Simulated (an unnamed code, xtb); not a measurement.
## Relative energy of two structures of CH5BSb+

Structure X: a singlet given by its coordinates. Structure Y: a singlet given by its coordinates. Both are isolated ions in the gas phase, relaxed with BLYP-D3(BJ)/def2-SVP.

X (Å):

```xyz
8

C    -0.8951    0.2600    0.3510
B     0.5196    0.3850    0.8620
Sb    0.2633   -0.4634   -1.4754
H     1.1813    1.0199    1.6416
H    -1.4714   -0.6478    0.6241
H     1.4230   -0.3511    0.1452
H     0.9465    1.1045   -1.8173
H    -1.5407    1.1561    0.3242
```

Close contacts (Å): C1–B2 1.51, C1–Sb3 2.28, B2–Sb3 2.50, C1–H5 1.11, C1–H8 1.10, B2–H4 1.20, B2–H6 1.37, Sb3–H6 2.00, Sb3–H7 1.74.

Y (Å):

```yaml
atoms:
  - { symbol: C, position_ang: [0.1730, -1.6423, -0.5664] }
  - { symbol: B, position_ang: [0.6842, -0.4824, 0.2116] }
  - { symbol: Sb, position_ang: [1.4942, 1.2702, 1.3244] }
  - { symbol: H, position_ang: [-0.2490, -1.2933, -1.5409] }
  - { symbol: H, position_ang: [-0.2119, 1.5604, 1.5741] }
  - { symbol: H, position_ang: [1.0069, -2.3535, -0.7861] }
  - { symbol: H, position_ang: [-0.6239, -2.1894, -0.0092] }
  - { symbol: H, position_ang: [1.5009, 0.1017, 2.6251] }
```

Close contacts (Å): C1–B2 1.49, B2–Sb3 2.23, C1–H4 1.12, C1–H6 1.12, C1–H7 1.12, Sb3–H5 1.75, Sb3–H8 1.75.

Problem. Estimate which is lower in electronic energy at CCSD(T)/def2-TZVP, and by roughly how much.

Solution. Too close to call at this level: CCSD(T)/def2-TZVP gives E(Y) − E(X) = +0.009 eV.

The same difference at several levels:

```tsv
level	geometry	E(Y) − E(X) (eV)	departure from the last row (eV)	job, with rough time for the two
BLYP-D3(BJ)/def2-SVP	BLYP-D3(BJ)/def2-SVP	−0.003	−0.012	optimisation, 3.2 min
HF/def2-TZVP	BLYP-D3(BJ)/def2-SVP	−0.234	−0.243	part of the CCSD(T) run
MP2/def2-TZVP	BLYP-D3(BJ)/def2-SVP	+0.093	+0.084	part of the CCSD(T) run
CCSD(T)/def2-TZVP	BLYP-D3(BJ)/def2-SVP	+0.009		single point, 2.4 min
```

The largest departure from CCSD(T)/def2-TZVP is that of HF/def2-TZVP, 0.243 eV. Levels run at GFN2-xTB geometries aren't shown.

With harmonic frequencies from BLYP-D3(BJ)/def2-SVP (ideal gas, rigid rotor, one conformer each, 298.15 K, 1 atm): on the last row, ΔE + ΔZPE = −0.038 eV. A mode under 50 cm⁻¹ makes harmonic enthalpies and free energies unreliable, so none is given.

The correlated steps freeze 6 core orbitals; the filled d shell of Sb is correlated, in a basis made for valence electrons. Atoms past krypton carry core potentials in the def2 sets and no spin–orbit term is included. Programs: unnamed code; the last row on 1 thread of Intel(R) Xeon(R) Processor @ 2.50GHz (Skylake/Cascade Lake) on a shared host.

Cost: 12 timed runs behind this (inputs of 8 atoms), on one thread of Intel Xeon at 2.5 GHz (Skylake/Cascade Lake). The machines were shared, and the unnamed code was a development build.
